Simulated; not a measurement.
```yaml
crystal:
  periodic: [false, false, false]
  atoms:
    - {symbol: In, position_ang: [0.786623, 0.995025, 0.226446]}
    - {symbol: C, position_ang: [2.961500, 0.647177, 0.562172]}
    - {symbol: C, position_ang: [3.262677, -0.760283, 1.012373]}
    - {symbol: H, position_ang: [3.325521, 1.378730, 1.362869]}
    - {symbol: H, position_ang: [3.495885, 0.914002, -0.288709]}
    - {symbol: H, position_ang: [4.430370, -0.954443, 1.089052]}
    - {symbol: H, position_ang: [2.849764, -1.027360, 2.017905]}
    - {symbol: H, position_ang: [2.883961, -1.493794, 0.261999]}
    - {symbol: C, position_ang: [-0.677164, 2.454050, 0.168124]}
    - {symbol: C, position_ang: [-1.643219, 2.365187, 1.318863]}
    - {symbol: H, position_ang: [-1.200795, 2.385124, -0.789563]}
    - {symbol: H, position_ang: [-0.172013, 3.406398, 0.134389]}
    - {symbol: H, position_ang: [-2.468853, 3.136326, 1.261461]}
    - {symbol: H, position_ang: [-2.200590, 1.344290, 1.424585]}
    - {symbol: H, position_ang: [-1.129662, 2.521835, 2.349779]}
    - {symbol: O, position_ang: [0.111780, -0.823146, -0.197144]}
    - {symbol: C, position_ang: [-1.219851, -1.140500, -0.754080]}
    - {symbol: C, position_ang: [-1.528923, -2.589329, -0.309418]}
    - {symbol: C, position_ang: [-1.250382, -0.914699, -2.181446]}
    - {symbol: H, position_ang: [-1.983061, -0.500745, -0.285477]}
    - {symbol: H, position_ang: [-0.798073, -3.287741, -0.815168]}
    - {symbol: H, position_ang: [-2.525303, -2.798311, -0.670315]}
    - {symbol: H, position_ang: [-1.526713, -2.729085, 0.745644]}
    - {symbol: H, position_ang: [-0.964525, 0.127004, -2.492542]}
    - {symbol: H, position_ang: [-0.496159, -1.584016, -2.755418]}
    - {symbol: H, position_ang: [-2.209649, -1.156858, -2.665009]}
basis:
  gaussian: {orbitals: def2-mTZVPP, final_grid: {core_spheres: 20, valence_spheres: 16, degree: 47}}
hamiltonian: {xc: {name: wB97}}
scf: {omitted_lower_state_checks: [starts]}
output: {forces: true}
```

```sh
$ dft run in.yaml --threads 4 --pin off --events-out ev --progress --plain --max-ram 6963MiB
```

It prints (some lines left out):

```
Functional definition: wB97
2789 factors; their error is unknown
906 factors; integrals over basis functions are off by at most 2.5e-5 eV
mean field evaluation 1: about -14748.5860 eV, gradient 7.2e1 eV
mean field evaluation 2: about -14746.4183 eV, gradient 8.4e1 eV
mean field evaluation 4: about -14759.3531 eV, gradient 3.3e0 eV
mean field evaluation 8: about -14759.3771 eV, gradient 5.9e-2 eV
mean field evaluation 16: about -14759.3041 eV, gradient 4.0e-4 eV
mean field -14759.30407120 eV, -542.3944204011 hartree, gradient 6.1e-5 eV, S^2 0.000000; 0 other end points of the search recorded, 0 dependent functions left out
reference -14759.30405378 eV, -542.3944197607 hartree; 44, 44 occupied and 234, 234 virtual orbitals, 2789 factors
Total energy: -14759.30405378 eV, -542.3944197607 hartree
Atom 0 at     0.786623     0.995025     0.226446 Å, force     2.007780    -0.704906     0.087167 eV/Å
Atom 1 at     2.961500     0.647177     0.562172 Å, force    -1.359369     1.256495     3.065884 eV/Å
Atom 2 at     3.262677    -0.760283     1.012373 Å, force     1.924256    -1.631588     0.088467 eV/Å
Atom 3 at     3.325521     1.378730     1.362869 Å, force    -0.522103    -0.784210    -0.956406 eV/Å
Atom 4 at     3.495885     0.914002    -0.288709 Å, force     0.970105     0.400268    -1.894039 eV/Å
Atom 5 at     4.430370    -0.954443     1.089052 Å, force    -2.207767     0.459867    -0.135203 eV/Å
Atom 6 at     2.849764    -1.027360     2.017905 Å, force     0.143009     0.267820    -0.820012 eV/Å
Atom 7 at     2.883961    -1.493794     0.261999 Å, force     0.144762     0.313118     0.638906 eV/Å
Atom 8 at    -0.677164     2.454050     0.168124 Å, force    -0.426606     0.400482    -0.563030 eV/Å
Atom 9 at    -1.643219     2.365187     1.318863 Å, force    -1.534296    -0.575240     2.487784 eV/Å
Atom 10 at    -1.200795     2.385124    -0.789563 Å, force    -0.107792    -0.138270    -0.037354 eV/Å
Atom 11 at    -0.172013     3.406398     0.134389 Å, force     0.053959     0.637975     0.181198 eV/Å
Atom 12 at    -2.468853     3.136326     1.261461 Å, force     0.837038    -0.657926     0.031818 eV/Å
Atom 13 at    -2.200590     1.344290     1.424585 Å, force     1.085688     1.610988    -0.398377 eV/Å
Atom 14 at    -1.129662     2.521835     2.349779 Å, force    -0.765597    -0.187110    -1.659708 eV/Å
Atom 15 at     0.111780    -0.823146    -0.197144 Å, force    -1.632440    -0.886983    -0.884430 eV/Å
Atom 16 at    -1.219851    -1.140500    -0.754080 Å, force     1.536936    -0.468683     3.672952 eV/Å
Atom 17 at    -1.528923    -2.589329    -0.309418 Å, force     0.738182     0.277442    -2.286317 eV/Å
Atom 18 at    -1.250382    -0.914699    -2.181446 Å, force     1.426582    -0.394951    -4.165035 eV/Å
Atom 19 at    -1.983061    -0.500745    -0.285477 Å, force     0.032551     0.189341     0.153876 eV/Å
Atom 20 at    -0.798073    -3.287741    -0.815168 Å, force    -0.715228     0.619095     0.637956 eV/Å
Atom 21 at    -2.525303    -2.798311    -0.670315 Å, force    -0.525679    -0.479891    -0.185106 eV/Å
Atom 22 at    -1.526713    -2.729085     0.745644 Å, force     0.270547     0.081381     0.971141 eV/Å
Atom 23 at    -0.964525     0.127004    -2.492542 Å, force    -0.378103    -0.681325     0.504930 eV/Å
Atom 24 at    -0.496159    -1.584016    -2.755418 Å, force    -0.954366     0.891936     1.113156 eV/Å
Atom 25 at    -2.209649    -1.156858    -2.665009 Å, force    -0.042049     0.184876     0.349782 eV/Å
Dipole moment:    -0.138550     0.495854    -0.008866 e Å
Checks for a lower state left out: starts
```

Hardware: 4 threads of Arm Neoverse V1 on a shared host. Wall time 17 s, peak host memory 0.9 GiB.

In the def2 sets In takes a core potential; there is no spin–orbit coupling.
